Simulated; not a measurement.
Species: Os. Configuration: [Xe] 4f14 5d6 6s2.

Method: scalar-relativistic Kohn-Sham, LDA (Slater exchange, Perdew-Wang correlation), spin-polarised, spherical densities, finite nucleus; open shells are filled with parallel spins first (spin-orbit coupling, left out, can overturn this in heavy ions); Fermi nuclear charge, rms radius 5.4126 fm; computed with a radial shooting solver on a logarithmic mesh with Libxc functionals.

Energy parts (Ry):
total: -34481.9566
kinetic: 38192.7972
electron-nucleus: -85461.9088
Hartree: 13443.9597
exchange-correlation: -656.8047

Orbitals (lengths in bohr, moments of r in powers of bohr; <r^-3> diverges for s and p1/2; r(max) is where P^2 peaks):
orbital	occ.	eigenvalue (Ry)	<r^-3>	r(max)
1s up	1	-5423.085	-	0.01104
1s down	1	-5423.085	-	0.01104
2s up	1	-944.6413	-	0.06345
2s down	1	-944.6262	-	0.06345
2p up	3	-823.1432	21880	0.05220
2p down	3	-823.1305	21880	0.05220
3s up	1	-219.7906	-	0.1789
3s down	1	-219.7834	-	0.1789
3p up	3	-184.0991	4928	0.1775
3p down	3	-184.0914	4928	0.1775
3d up	5	-144.0782	625.7	0.1444
3d down	5	-144.0669	625.6	0.1444
4s up	1	-46.32385	-	0.4050
4s down	1	-46.30830	-	0.4050
4p up	3	-34.60703	1164	0.4252
4p down	3	-34.59134	1164	0.4252
4d up	5	-20.03783	127.5	0.4346
4d down	5	-20.01892	127.5	0.4346
5s up	1	-6.78820	-	0.9139
5s down	1	-6.66831	-	0.9112
4f up	7	-3.84250	22.91	0.4049
4f down	7	-3.81151	23.02	0.4048
5p up	3	-3.80817	180.4	1.032
5p down	3	-3.66036	183.5	1.027
5d up	5	-0.53795	9.453	1.361
6s up	1	-0.50465	-	2.436
6s down	1	-0.41859	-	2.525
5d down	1	-0.38089	9.102	1.357
6p up	0	-0.11676	9.540	3.414
6p down	0	-0.08555	6.957	3.715
7s up	0	-0.00265	-	9.264

The highest occupied level is 5d down at -5.182 eV. For comparison, the ionisation energy in NIST's Atomic Spectra Database is 8.438 eV (measured). In exact Kohn-Sham theory the highest level is minus the ionisation energy, but local and semilocal functionals leave it too shallow, through self-interaction and a potential that decays too fast; potentials with the right tail come closer. Spin moment in Bohr magnetons: 4. The electron density at the nucleus is 1.782e+06 e/bohr^3 (large components only). The spin density at the nucleus is 0.80 e/bohr^3 (1s -0.23, 2s -1.22, 3s -0.06, 4s 0.81, 5s -15.03, 6s 16.54). The density falls to 0.001 e/bohr^3 at r = 4.60 bohr.

The calculation behind this needed 0.3 s of wall time on one thread (processor not recorded).
